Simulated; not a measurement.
`C[O][W]([OH])([OH])([OH])=[S]` + `CCCCO` → `CCCCOC` + `[OH][W]([OH])([OH])([OH])=[S]`  (substitution at a C–O bond)

Computed with an electronic-structure code on PBE0-D4/def2-TZVP structures; ΔE is electronic, products minus reactants. CCSD(T)/CBS is the MP2 limit (def2-TZVPP, def2-QZVPP) plus CCSD(T) − MP2 in def2-TZVPP, frozen cores. Functionals use def2-TZVPP. Elements past krypton have def2 core potentials. For W outer-core shells are correlated without core-valence functions, which leaves a few kJ/mol of doubt a bond. One conformer a species, not always the lowest.

```
                        species  B2PLYP energy (Eh)
`C[O][W]([OH])([OH])([OH])=[S]`          -807.81319
                        `CCCCO`          -233.55392
                       `CCCCOC`          -272.82982
`[OH][W]([OH])([OH])([OH])=[S]`          -768.53526
```

(1) Work out ΔE.

Largest T1 diagnostic among the species: 0.022, so the coupled-cluster value is less sure than usual.

## Answers

(1) ΔE = (-272.82982) + (-768.53526) − (-807.81319) − (-233.55392) = 0.00203 Eh = +0.06 eV. CCSD(T)/CBS gives +0.05 eV.

Leaving LDA and LC-ωPBE aside and taking each functional with its dispersion term where it has one, the values, not all of them listed here, spread over 0.05 eV, from ωB97M-V to BLYP-D4. In def2-TZVPP, CCSD(T) changes the Hartree–Fock value by +0.07 eV (the triples alone add +0.02 eV) and MP2 changes it by +0.08 eV. At CCSD(T), def2-SVP lies +0.05 eV from the extrapolated value and def2-TZVPP +0.02 eV.

Wall times of runs on species here (10 to 18 atoms): LC-wPBE/def2-TZVPP single point (4 runs), 3 to 9 s each on 2 to 4 threads, plus one NVIDIA H100 GPU for 3 of the runs; PBE0-D4/def2-TZVP vibrational analysis (3 runs), 58 s to 3.7 min each on 2 to 4 threads, plus one NVIDIA H100 GPU for 2 of the runs. They ran on AMD EPYC 7R13 or Arm Neoverse V1 (where recorded). Some hosts and some GPUs were shared, and the program was a development build.
